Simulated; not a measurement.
Reactions of C2H6AlI, SMILES `[AlH2][CH2]CI`.

Program: an electronic-structure code. Geometries: PBE0-D4/def2-TZVP. ΔE: electronic, gas phase. CCSD(T)/CBS is the MP2 limit (def2-TZVPP, def2-QZVPP) plus CCSD(T) − MP2 in def2-TZVPP, frozen cores. This one scheme is used for every species, atoms too. Functionals use def2-TZVPP. Open shells (•) are unrestricted, without spin–orbit coupling. Spin–orbit coupling would lower the free atoms: a little for Al, C; strongly for I. Elements past krypton have def2 core potentials. Bonds to I are less sure, by a few kJ/mol each and by 10 to 20 or more in all where they break to atoms, as the def2 sets lack core-valence functions. One conformer a species, not always the lowest.

```
                                                      reaction  CCSD/CBS(def2) (eV)  B2PLYP (eV)  PBE0-D4 (eV)  MP2/CBS(def2) (eV)  CCSD(T)/CBS(def2) (eV)
                            `[AlH2][CH2]CI` → `C[CH2][AlH][I]`                -2.11        -2.07         -2.11               -2.12                   -2.07
       `[AlH2][CH2]CI` + `NC(O)=S` → `NC(=S)[O][AlH2]` + `CCI`                -1.26        -1.26         -1.13               -1.24                   -1.24
                    `[AlH2][CH2]CI` + H₂ → `C[CH2][AlH2]` + HI                -0.55        -0.57         -0.55               -0.37                   -0.48
`[AlH2][CH2]CI` + `CN[SiH2]CN` → `NC[SiH2][NH][AlH2]` + `CCCI`                -1.68        -1.65         -1.56               -1.72                   -1.68
                      `[AlH2][CH2]CI` → Al• + 2 C• + 6 H• + I•                32.95        32.85         33.29               33.71                   33.40
   `[AlH2][CH2]CI` + `O[SiH2]F` → `F[SiH2]OCI` + `[CH3][AlH2]`                 0.51         0.45          0.45                0.57                    0.50
                      `[AlH2][CH2]CI` + HI → `ICCI` + `[AlH3]`                 0.31         0.34          0.38                0.24                    0.29
             `[AlH2][CH2]CI` + `OCS` → `[AlH2][CH2]OCS` + `CI`                 0.45         0.39          0.42                0.52                    0.45
                     `[AlH2][CH2]CI` + H–F → `FCCI` + `[AlH3]`                 0.81         0.73          0.80                0.97                    0.84
       `[AlH2][CH2]CI` + silanol → `[SiH3]OCI` + `[CH3][AlH2]`                 0.45         0.38          0.38                0.50                    0.44
```

Largest T1 diagnostic: 0.018, for Al•.

Wall times of runs on species here (2 to 15 atoms): PBE0-D4/def2-TZVPP single point (23 runs), 0.05 to 4.8 s each; CCSD(T)/def2-QZVPP single point (6 runs), 0.15 s to 6.2 min each; MP2/def2-QZVPP single point (17 runs), 4.3 to 44 s each; PBE0-D4/def2-TZVP relaxation (23 runs), 0.15 s to 3.1 min each; PBE0-D4/def2-TZVP vibrational analysis (14 runs), 0.15 s to 2.1 min each; CCSD(T)/def2-TZVPP single point (23 runs), 0.1 s to 20 min each. They ran on 2 to 4 threads of various Arm Neoverse and Intel Xeon processors (where recorded). Some hosts were shared, so the times are rough. The program was a development build.
